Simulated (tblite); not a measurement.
C5H9O2P.
Geometry (GFN2-xTB, Å), atoms numbered from 1 in this order:
```
atom  x, y, z in Å
C1    -2.1161    1.1056    0.8770
C2    -1.6801    0.0495    0.2052
C3    -2.1517   -0.3458   -1.1559
P4    -0.4589   -1.1089    0.9342
C5     0.9812   -0.5830   -0.0924
O6     1.0241   -0.5778   -1.2932
O7     1.9958   -0.2875    0.7150
C8     3.2410    0.0248    0.0967
H9    -2.8593    1.7679    0.4621
H10   -1.7583    1.3482    1.8646
H11   -2.8493    0.3851   -1.5573
H12   -2.6396   -1.3194   -1.1112
H13   -1.2978   -0.4353   -1.8281
H14   -0.0900   -0.3190    2.0214
H15    3.1430    0.9262   -0.5109
H16    3.5588   -0.8012   -0.5419
H17    3.9502    0.1827    0.9048
```

Method: GFN2-xTB as coded in tblite; computed harmonic values from a numerical Hessian at the method's own geometry, unscaled. The method is semi-empirical: single wavenumbers can be off by several per cent or more. Modes of hydrogen on phosphorus can be 10 to 20 % off. One conformer, not necessarily the lowest.

Harmonic wavenumbers (cm⁻¹): 33.5, 41.8, 62.6, 116.2, 154.5, 181.4, 208.5, 281.1, 326.3, 368.3, 411.0, 464.4, 598.5, 645.9, 685.9, 792.5, 814.8, 850.2, 883.9, 946.7, 980.4, 1010.5, 1038.6, 1110.2, 1117.6, 1151.2, 1185.9, 1381.6, 1391.1, 1408.6, 1439.2, 1458.4, 1459.9, 1469.1, 1682.7, 1753.5, 2314.6, 2984.5, 2993.9, 2999.0, 3012.8, 3037.9, 3047.4, 3081.8, 3106.1.

A = 3182, B = 1027, C = 940.3 MHz; mass 132.034 u (most abundant isotopes); point group C1, symmetry number 1.

Q: Zero-point energy?

A: Half the sum of the wavenumbers: 28242 cm⁻¹ = 80.75 kcal/mol.

Q: What is S at 298.15 K and 1 bar for an ideal gas of classical rigid rotors and harmonic oscillators?

A: Translation 40.57, rotation 29.04, vibration 33.48: S = 103.1 cal/(mol K).

Q: And Cp and H(298.15 K) − H(0)?

A: Cp = 37.54 cal/(mol K), of which vibrations give 29.60 (their classical limit is 45 R = 89.4); H(298.15 K) − H(0) = 7.21 kcal/mol without the zero-point energy, 4.84 from vibrations.

Q: What must be added to the electronic energy to get the Gibbs energy at 298.15 K and 1 bar?

A: ZPE + [H(298.15 K) − H(0)] − T·S = 80.75 + 7.21 − 30.74 = 57.22 kcal/mol.

Q: Blend soft modes into free rotors: weight 1/[1 + (100 cm⁻¹/ν̃)⁴] for the oscillator and the rest for a rotor with moment μB/(μ + B), μ = h/(8π²ν), B = 10⁻⁴⁴ kg m². What vibrational entropy results?

A: 29.33 cal/(mol K) in place of 33.48, which changes −T·S at 298.15 K by +1.24 kcal/mol.

Q: How do the functions run with temperature in this model?

A: 
```tsv
T (K)	S (cal/(mol K))	Cp (cal/(mol K))	H − H(0) (kcal/mol)	G − H(0) (kcal/mol)	ln q(vib)
100	73.0	20.4	1.45	-5.85	2.76
200	89.9	29.1	3.94	-14.04	5.89
300	103.3	37.7	7.28	-23.72	8.73
500	126.3	52.9	16.41	-46.74	13.95
800	154.7	67.8	34.72	-89.06	21.04
1000	170.6	74.4	48.97	-121.63	25.33
```

q(vib) and H(0) count from the zero-point level.

Q: Which modes carry the vibrational entropy at 298.15 K?

A: 33.5 cm⁻¹: 5.61; 41.8 cm⁻¹: 5.17; 62.6 cm⁻¹: 4.37; 116.2 cm⁻¹: 3.16; 154.5 cm⁻¹: 2.62; 181.4 cm⁻¹: 2.31 cal/(mol K); the other 39 give 10.23 together.

Hindered rotation and anharmonicity are outside this model. Other conformers, if any are populated, would add a mixing term that is left out. The structure is chiral; the term R ln 2 for an equal mix with its mirror image is left out.
